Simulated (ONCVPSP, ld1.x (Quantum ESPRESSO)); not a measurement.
## Pseudopotentials across the periodic table

Generated with ld1.x 7.5 (TM, RRKJ, ultrasoft, PAW), atompaw 4.2 or ONCVPSP 4.0.1. The cutoff is in Ry: for ld1.x and atompaw files where the sum of valence levels is converged to 10 mRy in a Bessel basis, for ONCV files where the hardest occupied wave has 1 mHa per electron of residual kinetic energy. The error is the largest all-electron minus pseudo excitation energy over each file’s own test configurations (ionisations up to +4, promotions, holes and added fractions of an electron), all of which were solved. The labels leave out finer settings (local radius, basis sizes, second energies), which also bear on the numbers. Spin-polarised tests are not counted. The rows are a selection from randomly drawn settings: files with unsolved tests, undetermined cutoffs or missed reference levels are left out.

A true bound ghost makes a file unfit for plane-wave use even where its test errors are small: the radial tests pick states by their node count and pass the ghost by.

```csv
element,potential,cutoff (Ry),largest error (meV),bound ghosts
Si,"ultrasoft, LDA (PZ), non-relativistic, rc 1.75/2.00/2.05 (spd), local smoothed, core correction yes, reference 3s1 3p3",10,+39,none
In,"TM, PBEsol, scalar-relativistic, rc 2.35/3.05/2.85 (spd), local p, core correction yes, reference 5s2 5p1",10,-201,d
W,"ONCV, PBE, scalar-relativistic, rc 1.65/1.65/2.15 (spd), local smoothed, core correction no, reference 5s2 5p6 5d4 6s1.75 6p0.25, qcut 9.2/8.2/6.9, projectors 2/3/2",53,-1.8,none
Re,"ONCV, PBE, scalar-relativistic, rc 1.45/1.65/2.70 (spd), local smoothed, core correction yes, reference 5s2 5p6 5d5 6s1.5, qcut 6.8/9.5/4.8, projectors 2/2/2",53,-19,none
Th,"ONCV, revPBE, scalar-relativistic, rc 2.50/2.10/4.00/3.95 (spdf), local smoothed, core correction no, reference 6s2 6p6 6d2 7s1.75, qcut 3.7/3.6/4/2.7, projectors 2/2/2/3",55,-17,none
U,"ONCV, PW91, scalar-relativistic, rc 2.35/2.45/1.40/2.00 (spdf), local smoothed, core correction no, reference 5d10 5f3 6s2 6p6 6d1 7s1, qcut 4.7/6.4/12.1/8.3, projectors 2/1/2/2",88,+117,"s, p"
```

Problem. Fill in the row for F: ONCV, PBE, scalar-relativistic, rc 0.74/2.10/1.82 (spd), local s, core correction yes, reference 2s1 2p6, qcut 8.9/5.9/5.3, projectors 0/1/1.

Solution. cutoff 173 Ry, largest error +2612 meV, bound ghosts: none.

Problem. Fill in the row for Mo: ONCV, Wu-Cohen, scalar-relativistic, rc 1.80/1.80/2.05 (spd), local smoothed, core correction no, reference 4s2 4p6 4d5 5s1, qcut 6.1/8.3/8.6, projectors 2/2/2.

Solution. cutoff 39 Ry, largest error -3.3 meV, bound ghosts: none.

Problem. Fill in the row for Cu: TM semilocal, PBEsol, scalar-relativistic, rc 1.80/2.25/1.55 (spd), local p, core correction yes, reference 3d9 4s2 4p0.

Solution. cutoff 120 Ry, largest error -963 meV, bound ghosts: none.

Time and hardware: 9 timed runs behind this needed 1.3 to 13 s of wall time each (median 4.8 s), on one thread (processor not recorded).
